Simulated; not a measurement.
One change: `[OH][Sn]([OH])([F])[Br]` becomes `[OH][Sn]([OH])([OH])[F]`.

PBE0-D4/def2-TZVP geometries, multiplicity 1. Each molecule was computed in one conformer, which needn't be the lowest.

Elements past krypton have def2 core potentials. Scalar relativity is left out up to krypton.

```tsv
property	`[OH][Sn]([OH])([F])[Br]`
HOMO energy (B3LYP/def2-TZVPP) / eV	-8.91
LUMO energy (ωB97M-V/def2-TZVPP) / eV	-0.48
HOMO–LUMO gap (B3LYP/def2-TZVPP) / eV	6.07
zero-point energy (PBE0-D4/def2-TZVP) / kJ/mol	76.5
size of the dipole moment (B3LYP/def2-TZVPP) / D	1.64
HOMO–LUMO gap (PBE/def2-TZVPP) / eV	4.35
```

**Question.** What does the change do to each property? (Best estimate.)

**Answer.** The program gave:
```
                                        property  `[OH][Sn]([OH])([OH])[F]`  shift
             HOMO energy (B3LYP/def2-TZVPP) / eV                      -9.20  -0.29
           LUMO energy (ωB97M-V/def2-TZVPP) / eV                      -0.04   0.44
           HOMO–LUMO gap (B3LYP/def2-TZVPP) / eV                       6.79   0.72
  zero-point energy (PBE0-D4/def2-TZVP) / kJ/mol                      108.9   32.4
size of the dipole moment (B3LYP/def2-TZVPP) / D                       1.47  -0.17
             HOMO–LUMO gap (PBE/def2-TZVPP) / eV                       4.68   0.33
```

With PBE0 the HOMO falls by 0.29 eV and the LUMO rises by 0.47 eV, so the gap widens by about 0.76 eV. PBE moves the HOMO by 0.08 eV and ωB97M-V by -0.51 eV. The zero-point energy changes by 32.4 kJ/mol with +3 modes. Dipoles are sizes alone; their direction can turn.

B3LYP here is the variant with VWN-RPA as its local correlation; programs differ in this.

Spin–orbit coupling is left out; it splits and shifts lone-pair levels of the heavy atoms by tenths of an eV.

Wall times of runs on species here (7 to 8 atoms): PBE0-D4/def2-TZVPP single point (2 runs), 3.2 to 3.8 s each; B97M-V/def2-TZVPP single point (2 runs), 8 to 11 s each; wB97M-V/def2-TZVPP single point (2 runs), 12 to 15 s each; PBE0-D4/def2-TZVP relaxation (2 runs), 39 s to 1.9 min each; PBE0-D4/def2-TZVP vibrational analysis (2 runs), 2 to 2.8 min each. They ran on 4 threads of Arm Neoverse N1 or Arm Neoverse V2. The hosts were shared with other jobs. The program was a development build.
